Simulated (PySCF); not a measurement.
PySCF input for C₂H₂BF₂N, SMILES FB1C=N[C@H]1F, B3LYP/def2-TZVP. Geometry optimised at PBE0-D3(BJ)/def2-SVP. The structure was generated by enumeration; whether it is a known compound was not checked.

```python
import numpy as np
from pyscf import gto, scf, dft, lo
from pyscf.data import radii
from pyscf.prop.polarizability import rks as pol

mol = gto.M(
    atom='''
    F     1.96264474   -0.07750669    0.04419417
    B     0.73126297    0.27313970    0.32944908
    C    -0.12539653    1.53245782    0.07768280
    N    -1.12468724    0.77225243   -0.25327781
    C    -0.65537189   -0.50287497    0.35301858
    F    -0.82719308   -1.57756296   -0.45306162
    H    -0.12457470    2.61691373   -0.07758761
    H    -1.19338384   -0.67024929    1.29888579
    ''',
    basis='def2-TZVP',
    charge=0,
    spin=0,
    max_memory=1600,
    verbose=4,
)
mf = dft.RKS(mol, xc='b3lyp').density_fit(auxbasis='def2-universal-jkfit')
mf.grids.level = 3
mf.conv_tol = 1e-10
mf.max_cycle = 100
mf.kernel()
mf.analyze()

# [left out here: the lines that compute and print the populations, bond orders and multipoles]
```

Log of the run:

```
PySCF version 2.14.0

[INPUT] verbose = 4
[INPUT] num. atoms = 8
[INPUT] num. electrons = 44
[INPUT] charge = 0
[INPUT] spin (= nelec alpha-beta = 2S) = 0
[INPUT] symmetry False subgroup None
[INPUT] Mole.unit = angstrom
[INPUT] Symbol           X                Y                Z      unit          X                Y                Z       unit  Magmom
[INPUT]  1 F      1.962644740000  -0.077506690000   0.044194170000 AA    3.708861038418  -0.146466416922   0.083514877602 Bohr   0.0
[INPUT]  2 B      0.731262970000   0.273139700000   0.329449080000 AA    1.381886738336   0.516159226746   0.622568533190 Bohr   0.0
[INPUT]  3 C     -0.125396530000   1.532457820000   0.077682800000 AA   -0.236965098671   2.895925577248   0.146799216589 Bohr   0.0
[INPUT]  4 N     -1.124687240000   0.772252430000  -0.253277810000 AA   -2.125350859393   1.459345591730  -0.478625694330 Bohr   0.0
[INPUT]  5 C     -0.655371890000  -0.502874970000   0.353018580000 AA   -1.238473381839  -0.950295968199   0.667108433083 Bohr   0.0
[INPUT]  6 F     -0.827193080000  -1.577562960000  -0.453061620000 AA   -1.563168373335  -2.981161938658  -0.856162379352 Bohr   0.0
[INPUT]  7 H     -0.124574700000   2.616913730000  -0.077587610000 AA   -0.235412065050   4.945250241314  -0.146619333560 Bohr   0.0
[INPUT]  8 H     -1.193383840000  -0.670249290000   1.298885790000 AA   -2.255168619082  -1.266587593284   2.454538410189 Bohr   0.0

nuclear repulsion = 207.312215623072
number of shells = 74
number of NR pGTOs = 292
number of NR cGTOs = 198
basis = def2-TZVP
ecp = {}


******** <class 'pyscf.df.df_jk.DFRKS'> ********
method = DFRKS
initial guess = minao
damping factor = 0
level_shift factor = 0
DIIS = <class 'pyscf.scf.diis.CDIIS'>
diis_start_cycle = 1
diis_space = 8
diis_damp = 0
SCF conv_tol = 1e-10
SCF conv_tol_grad = None
SCF max_cycles = 100
direct_scf = False
XC library pyscf.dft.libxc version 7.1.2
    S. Lehtola, C. Steigemann, M. J. T. Oliveira, and M. A. L. Marques,  SoftwareX 7, 1–5 (2018)
XC functionals = b3lyp
    P. J. Stephens, F. J. Devlin, C. F. Chabalowski, and M. J. Frisch,  J. Phys. Chem. 98, 11623 (1994)
radial grids:
    Treutler-Ahlrichs [JCP 102, 346 (1995); DOI:10.1063/1.469408] (M4) radial grids

becke partition: Becke, JCP 88, 2547 (1988); DOI:10.1063/1.454033
pruning grids: <function nwchem_prune>
grids dens level: 3
symmetrized grids: False
atomic radii adjust function: <function treutler_atomic_radii_adjust>
small_rho_cutoff = 0
Set gradient conv threshold to 1e-05
Initial guess from minao.
tot grids = 104328
******** <class 'pyscf.df.df.DF'> ********
auxbasis = def2-universal-jkfit
init E= -357.670983753889
  HOMO = -0.294569914321066  LUMO = -0.124342346116613  gap/eV = 4.63213
cycle= 1 E= -356.775529803015  delta_E= 0.895  |g|= 0.663  |ddm|= 2.42
  HOMO = -0.262826485510209  LUMO = -0.0783261778561055  gap/eV = 5.02051
cycle= 2 E= -356.654841436227  delta_E= 0.121  |g|= 1.14  |ddm|= 1.08
  HOMO = -0.280415058207478  LUMO = -0.0781285887611851  gap/eV = 5.50450
cycle= 3 E= -356.843241722035  delta_E= -0.188  |g|= 0.0671  |ddm|= 0.677
  HOMO = -0.291646515095586  LUMO = -0.0879163489523798  gap/eV = 5.54378
cycle= 4 E= -356.843946108541  delta_E= -0.000704  |g|= 0.0352  |ddm|= 0.0685
  HOMO = -0.289168965947638  LUMO = -0.0839086425127888  gap/eV = 5.58542
cycle= 5 E= -356.844215354657  delta_E= -0.000269  |g|= 0.00929  |ddm|= 0.027
  HOMO = -0.288228298678565  LUMO = -0.0834572536266123  gap/eV = 5.57210
cycle= 6 E= -356.844228984579  delta_E= -1.36e-05  |g|= 0.00506  |ddm|= 0.00794
  HOMO = -0.288760299469196  LUMO = -0.083835549624748  gap/eV = 5.57629
cycle= 7 E= -356.84423388712  delta_E= -4.9e-06  |g|= 0.00152  |ddm|= 0.00365
  HOMO = -0.288698506960632  LUMO = -0.0838044645207354  gap/eV = 5.57545
cycle= 8 E= -356.844234398087  delta_E= -5.11e-07  |g|= 0.00031  |ddm|= 0.00114
  HOMO = -0.288697592383414  LUMO = -0.0837966957404994  gap/eV = 5.57564
cycle= 9 E= -356.844234413618  delta_E= -1.55e-08  |g|= 0.000117  |ddm|= 0.000217
  HOMO = -0.288696513304821  LUMO = -0.0837966939939143  gap/eV = 5.57561
cycle= 10 E= -356.844234416186  delta_E= -2.57e-09  |g|= 3.88e-05  |ddm|= 9.42e-05
  HOMO = -0.288698472292118  LUMO = -0.083796742621896  gap/eV = 5.57566
cycle= 11 E= -356.844234416476  delta_E= -2.9e-10  |g|= 1.25e-05  |ddm|= 3.56e-05
  HOMO = -0.28869943134751  LUMO = -0.0837976098178572  gap/eV = 5.57566
cycle= 12 E= -356.844234416511  delta_E= -3.5e-11  |g|= 2.4e-06  |ddm|= 1.04e-05
  HOMO = -0.288699054765075  LUMO = -0.0837971771678525  gap/eV = 5.57566
Extra cycle  E= -356.844234416513  delta_E= -2.05e-12  |g|= 2.58e-06  |ddm|= 4.13e-06
converged SCF energy = -356.844234416513
**** SCF Summaries ****
Total Energy =                        -356.844234416513245
Nuclear Repulsion Energy =             207.312215623072319
One-electron Energy =                 -901.363568937654122
Two-electron Energy =                  337.207118898068529
Two-electron Coulomb Energy =          380.748817388085001
[...]
pop of  0 F 3dxy          0.00196
pop of  0 F 3dyz          0.00022
pop of  0 F 3dz^2         0.00119
pop of  0 F 3dxz          0.00183
pop of  0 F 3dx2-y2       0.00316
pop of  0 F 4dxy          0.00024
pop of  0 F 4dyz          0.00003
pop of  0 F 4dz^2         0.00018
pop of  0 F 4dxz          0.00020
pop of  0 F 4dx2-y2       0.00047
pop of  0 F 4f-3          0.00013
pop of  0 F 4f-2          0.00003
pop of  0 F 4f-1          0.00001
pop of  0 F 4f+0          0.00004
pop of  0 F 4f+1          0.00008
pop of  0 F 4f+2          0.00006
pop of  0 F 4f+3          0.00012
pop of  1 B 1s            1.99966
pop of  1 B 2s            0.78222
pop of  1 B 3s            0.01088
pop of  1 B 4s            0.00058
pop of  1 B 5s            0.00107
pop of  1 B 2px           0.59034
pop of  1 B 2py           0.79597
pop of  1 B 2pz           0.38989
pop of  1 B 3px           0.01596
pop of  1 B 3py           0.01368
pop of  1 B 3pz           0.00451
pop of  1 B 4px           0.00211
pop of  1 B 4py           0.00082
pop of  1 B 4pz           0.00028
pop of  1 B 3dxy          0.00335
pop of  1 B 3dyz          0.00085
pop of  1 B 3dz^2         0.00181
pop of  1 B 3dxz          0.00305
pop of  1 B 3dx2-y2       0.00240
pop of  1 B 4dxy          0.00083
pop of  1 B 4dyz          0.00023
pop of  1 B 4dz^2         0.00050
pop of  1 B 4dxz          0.00070
pop of  1 B 4dx2-y2       0.00116
pop of  1 B 4f-3          0.00069
pop of  1 B 4f-2          0.00026
pop of  1 B 4f-1          0.00022
pop of  1 B 4f+0          0.00051
pop of  1 B 4f+1          0.00125
pop of  1 B 4f+2          0.00049
pop of  1 B 4f+3          0.00068
pop of  2 C 1s            1.99989
pop of  2 C 2s            1.04437
pop of  2 C 3s            0.00622
pop of  2 C 4s            0.00106
pop of  2 C 5s            0.00013
pop of  2 C 2px           1.00934
pop of  2 C 2py           1.11101
pop of  2 C 2pz           0.86412
pop of  2 C 3px           0.00801
pop of  2 C 3py           0.00343
pop of  2 C 3pz           0.00187
pop of  2 C 4px           0.00093
pop of  2 C 4py           0.00102
pop of  2 C 4pz           0.00020
pop of  2 C 3dxy          0.00246
pop of  2 C 3dyz          0.00227
pop of  2 C 3dz^2         0.00244
pop of  2 C 3dxz          0.00112
pop of  2 C 3dx2-y2       0.00311
pop of  2 C 4dxy          0.00011
pop of  2 C 4dyz          0.00008
pop of  2 C 4dz^2         0.00028
pop of  2 C 4dxz          0.00018
pop of  2 C 4dx2-y2       0.00050
pop of  2 C 4f-3          0.00097
pop of  2 C 4f-2          0.00024
pop of  2 C 4f-1          0.00097
pop of  2 C 4f+0          0.00038
pop of  2 C 4f+1          0.00017
pop of  2 C 4f+2          0.00017
pop of  2 C 4f+3          0.00017
pop of  3 N 1s            1.99992
pop of  3 N 2s            1.50232
pop of  3 N 3s            0.01001
pop of  3 N 4s            0.00073
pop of  3 N 5s            0.00004
pop of  3 N 2px           1.35239
pop of  3 N 2py           1.11520
pop of  3 N 2pz           1.16481
pop of  3 N 3px           0.00583
pop of  3 N 3py           0.00582
pop of  3 N 3pz           0.00259
pop of  3 N 4px           0.00047
pop of  3 N 4py           0.00024
pop of  3 N 4pz           0.00024
pop of  3 N 3dxy          0.00340
pop of  3 N 3dyz          0.00152
pop of  3 N 3dz^2         0.00312
pop of  3 N 3dxz          0.00473
pop of  3 N 3dx2-y2       0.00197
pop of  3 N 4dxy          0.00007
pop of  3 N 4dyz          0.00011
pop of  3 N 4dz^2         0.00031
pop of  3 N 4dxz          0.00027
pop of  3 N 4dx2-y2       0.00015
pop of  3 N 4f-3          0.00023
pop of  3 N 4f-2          0.00006
pop of  3 N 4f-1          0.00009
pop of  3 N 4f+0          0.00025
pop of  3 N 4f+1          0.00016
pop of  3 N 4f+2          0.00004
pop of  3 N 4f+3          0.00015
pop of  4 C 1s            1.99989
pop of  4 C 2s            0.99009
pop of  4 C 3s            0.00646
pop of  4 C 4s            0.00138
pop of  4 C 5s            0.00016
pop of  4 C 2px           1.13736
pop of  4 C 2py           0.72366
pop of  4 C 2pz           0.93140
pop of  4 C 3px           0.00497
pop of  4 C 3py           0.00943
pop of  4 C 3pz           0.00629
pop of  4 C 4px           0.00056
pop of  4 C 4py           0.00065
pop of  4 C 4pz           0.00062
pop of  4 C 3dxy          0.00401
pop of  4 C 3dyz          0.00388
pop of  4 C 3dz^2         0.00349
pop of  4 C 3dxz          0.00220
pop of  4 C 3dx2-y2       0.00258
pop of  4 C 4dxy          0.00042
pop of  4 C 4dyz          0.00045
pop of  4 C 4dz^2         0.00017
pop of  4 C 4dxz          0.00029
pop of  4 C 4dx2-y2       0.00035
pop of  4 C 4f-3          0.00039
pop of  4 C 4f-2          0.00023
pop of  4 C 4f-1          0.00041
pop of  4 C 4f+0          0.00034
pop of  4 C 4f+1          0.00055
pop of  4 C 4f+2          0.00057
pop of  4 C 4f+3          0.00027
pop of  5 F 1s            1.99996
pop of  5 F 2s            1.83478
pop of  5 F 3s            0.00442
pop of  5 F 4s            0.00064
pop of  5 F 5s            0.00003
pop of  5 F 2px           1.94467
pop of  5 F 2py           1.69299
pop of  5 F 2pz           1.80264
pop of  5 F 3px           0.00378
pop of  5 F 3py           0.00197
pop of  5 F 3pz           0.00294
pop of  5 F 4px           0.00012
pop of  5 F 4py           0.00017
pop of  5 F 4pz           0.00013
pop of  5 F 3dxy          0.00087
pop of  5 F 3dyz          0.00290
pop of  5 F 3dz^2         0.00084
pop of  5 F 3dxz          0.00051
pop of  5 F 3dx2-y2       0.00154
pop of  5 F 4dxy          0.00008
pop of  5 F 4dyz          0.00031
pop of  5 F 4dz^2         0.00008
pop of  5 F 4dxz          0.00005
pop of  5 F 4dx2-y2       0.00016
pop of  5 F 4f-3          0.00004
pop of  5 F 4f-2          0.00004
pop of  5 F 4f-1          0.00007
pop of  5 F 4f+0          0.00004
pop of  5 F 4f+1          0.00000
pop of  5 F 4f+2          0.00011
pop of  5 F 4f+3          0.00003
pop of  6 H 1s            0.85140
pop of  6 H 2s            0.00645
pop of  6 H 3s            0.00330
pop of  6 H 2px           0.00008
pop of  6 H 2py           0.00104
pop of  6 H 2pz           0.00007
pop of  7 H 1s            0.86722
pop of  7 H 2s            0.00604
pop of  7 H 3s            0.00309
pop of  7 H 2px           0.00038
pop of  7 H 2py           0.00047
pop of  7 H 2pz           0.00072
 [note: PySCF takes these on meta-Lowdin orbitals]
 ** Mulliken atomic charges  **
charge of    0F =     -0.25787
charge of    1B =      0.37306
charge of    2C =     -0.06724
charge of    3N =     -0.17727
charge of    4C =      0.16646
charge of    5F =     -0.29691
charge of    6H =      0.13767
charge of    7H =      0.12209
Dipole moment(X, Y, Z, Debye):  0.52294,  1.80433,  1.73776
Mulliken charges [-0.2219  0.2041 -0.015  -0.1503  0.1582 -0.2167  0.1386  0.1031] spin [0. 0. 0. 0. 0. 0. 0. 0.]
lowdin charges [ 0.365  -0.647  -0.0758  0.2289 -0.2964  0.1502  0.1351  0.1399] spin [0. 0. 0. 0. 0. 0. 0. 0.]
meta_lowdin charges [-0.2579  0.3731 -0.0672 -0.1773  0.1665 -0.2969  0.1377  0.1221] spin [0. 0. 0. 0. 0. 0. 0. 0.]
IAO charges [-0.2792  0.4714 -0.1142 -0.217   0.1253 -0.3062  0.1681  0.1519] spin [0. 0. 0. 0. 0. 0. 0. 0.]
bond order F1-B2: Mayer 1.233, Wiberg (Lowdin) 2.128
bond order B2-C3: Mayer 1.051, Wiberg (Lowdin) 1.241
bond order B2-N4: Mayer 0.261, Wiberg (Lowdin) 0.622
bond order C3-N4: Mayer 1.705, Wiberg (Lowdin) 2.045
bond order B2-C5: Mayer 0.988, Wiberg (Lowdin) 1.108
bond order C3-C5: Mayer 0.046, Wiberg (Lowdin) 0.408
bond order N4-C5: Mayer 0.894, Wiberg (Lowdin) 1.202
bond order B2-F6: Mayer 0.022, Wiberg (Lowdin) 0.123
bond order C5-F6: Mayer 1.024, Wiberg (Lowdin) 1.707
bond order C3-H7: Mayer 0.938, Wiberg (Lowdin) 0.872
bond order C5-H8: Mayer 0.948, Wiberg (Lowdin) 0.837
dipole / D [0.5229 1.8043 1.7378] traceless quadrupole (Buckingham) / D A [[-5.8396  1.3316 -2.9557]
 [ 1.3316  3.16   -1.3288]
 [-2.9557 -1.3288  2.6796]]
ESP charges [-0.1625  0.2017  0.0681 -0.3154  0.2038 -0.1902  0.1164  0.078 ]
Isotropic polarizability 40.7085284693
Polarizability anisotropy 13.7052713844
 [note: both in bohr^3. PySCF takes this anisotropy from the diagonal elements alone, so it depends on the axes; the off-diagonal elements (xy 1.82, xz 2.66, yz -1.15) make the rotation-invariant anisotropy larger]
```

Self-consistency was reached.

Cost: roughly 40 core-seconds.
